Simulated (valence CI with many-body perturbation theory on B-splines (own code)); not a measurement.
# Cf25+: magnetic and hyperfine properties of the levels

Computed by configuration interaction combined with many-body perturbation theory (CI+MBPT): five valence electrons over a frozen Dirac-Fock core [Xe] 4f14, a basis of 7 s, 7 p, 8 d, 6 f, 4 g, 1 h functions for each j, with the one-electron correlation potential Σ1, the two-electron term Σ2, the three-electron term Σ3, Breit, model QED; selected CI, second order for the rest, scaled by the run's own slope (own B-spline code, finite nucleus).

No measured spectrum was set against this ion. As an estimate, terms of the open shell hold to 2 to 4 % of their energy, and close levels can change places. Among the levels kept, up to 500 cm⁻¹ of a level comes from second order outside the variational space, and about a tenth of that is noise between levels of different J, which matters for small intervals. Excitations out of the core, of the other parity, are not computed and may begin above about 92 eV (a cautious bound); beyond it only levels of the ground parity were kept, without lifetimes.

A/g_I is the dipole constant over the nuclear g factor μ/I (μ in nuclear magnetons, uniformly magnetised nucleus), B/Q the quadrupole constant per barn. Both hold the static response of the core; the bare values leave it out. Large factors of s and p1/2 electrons are usually good to 5 to 10 %; those of open d and f shells near neutrality can be off by tens of per cent, and small factors of p3/2, d and f electrons come from cancelling terms and can be off by a factor of two or in sign, in half-filled shells by more. B is blank for J = 1/2, where it vanishes, and for nearly pure S terms. Energies count from the lowest level.

Levels are named by their leading jj configuration (3d3/2^4 stands for four electrons in 3d with j = 3/2), which in mixed levels can hold well under half, so a name can repeat and another be missing. Letters in brackets count levels of one name in rising energy.

```tsv
Level	E (cm⁻¹)	g	A/g_I (MHz)	A/g_I bare	B/Q (MHz/b)	B/Q bare
(5d3/2^4 5d5/2) J=5/2	0	1.301	3480	5720	12400	10900
(5d3/2^3 5d5/2^2) J=5/2 [a]	101750	1.345	965	3170	4430	3820
(5d3/2^3 5d5/2^2) J=7/2 [a]	125520	1.172	5580	6790	16000	14500
(5d3/2^3 5d5/2^2) J=3/2 [a]	128310	1.164	7450	8970	12000	10900
(5d3/2^3 5d5/2^2) J=11/2	131370	1.109	8090	9110	-2120	-2340
(5d3/2^3 5d5/2^2) J=9/2	139320	1.141	6910	8060	14700	13300
(5d3/2^3 5d5/2^2) J=5/2 [b]	145240	1.133	7330	8470	-658	-498
(5d3/2^3 5d5/2^2) J=1/2	151070	1.776	-9690	-4890		
(5d3/2^3 5d5/2^2) J=7/2 [b]	154250	1.073	9250	10100	-17300	-15700
(5d3/2^3 5d5/2^2) J=3/2 [b]	185960	0.795	16800	16100	-15800	-14400
(5d3/2^2 5d5/2^3) J=5/2 [a]	226150	1.314	565	2330	795	720
(5d3/2^2 5d5/2^3) J=7/2 [a]	242890	1.217	4390	5870	-615	-563
(5d3/2^2 5d5/2^3) J=11/2	246870	1.095	8040	8890	220	213
(5d3/2^2 5d5/2^3) J=9/2 [a]	249440	1.149	6490	7620	-1610	-1480
(5d3/2^2 5d5/2^3) J=1/2 [a]	255020	0.478	27900	25900		
(5d3/2^2 5d5/2^3) J=13/2	259350	1.075	8820	9600	-26.4	-8.53
(5d3/2^2 5d5/2^3) J=3/2 [a]	260270	1.176	6090	7440	112	47.8
(5d3/2^2 5d5/2^3) J=5/2 [b]	261830	1.019	10400	10800	-1770	-1530
(5d3/2^2 5d5/2^3) J=9/2 [b]	274920	1.111	7680	8630	522	487
(5d3/2^2 5d5/2^3) J=7/2 [b]	278040	0.990	11500	11800	-535	-450
(5d3/2^2 5d5/2^3) J=5/2 [c]	280270	1.054	9320	9970	1450	1250
(5d3/2^2 5d5/2^3) J=3/2 [b]	281870	0.863	15100	14700	1260	1200
(5d3/2^2 5d5/2^3) J=1/2 [b]	292620	1.769	-11300	-6790		
(5d3/2^2 5d5/2^3) J=7/2 [c]	294900	1.039	10000	10700	414	353
(5d3/2^2 5d5/2^3) J=9/2 [c]	310910	1.107	7810	8740	4540	4240
(5d3/2^2 5d5/2^3) J=3/2 [c]	336710	1.189	5450	6840	-3640	-3350
(5d3/2^2 5d5/2^3) J=5/2 [d]	344570	1.198	5330	6780	3150	2950
(5d3/2 5d5/2^4) J=5/2 [a]	371170	1.230	2620	3880	-5130	-4490
(5d3/2 5d5/2^4) J=7/2 [a]	388640	1.191	5250	6590	-17700	-16100
(5d3/2 5d5/2^4) J=3/2 [a]	393480	0.998	9750	9830	-12600	-11400
(5d3/2 5d5/2^4) J=11/2	394860	1.076	8550	9290	1900	2160
(5d3/2 5d5/2^4) J=9/2	406020	1.119	7250	8190	-18100	-16400
(5d3/2 5d5/2^4) J=5/2 [b]	414340	1.114	7430	8370	2590	2330
(5d3/2 5d5/2^4) J=7/2 [b]	419980	1.016	10200	10600	19800	18100
(5d3/2 5d5/2^4) J=1/2	432480	1.304	-3740	-3000		
(5d3/2 5d5/2^4) J=3/2 [b]	464550	0.864	16000	15900	18700	17000
(5d5/2^5) J=5/2	532330	1.158	5450	6470	-17400	-15600
(5d3/2^4 6s) J=1/2	1211300	2.199	660000	625000		
(5d3/2^3 5d5/2 6s) J=3/2 [a]	1318300	1.731	206000	196000	4140	3640
(5d3/2^3 5d5/2 6s) J=1/2	1331000	1.244	-215000	-201000
```

The calculation behind this took 28 min of wall time on one thread of Intel Xeon at 2.3 GHz. The host was shared, so the time is rough.
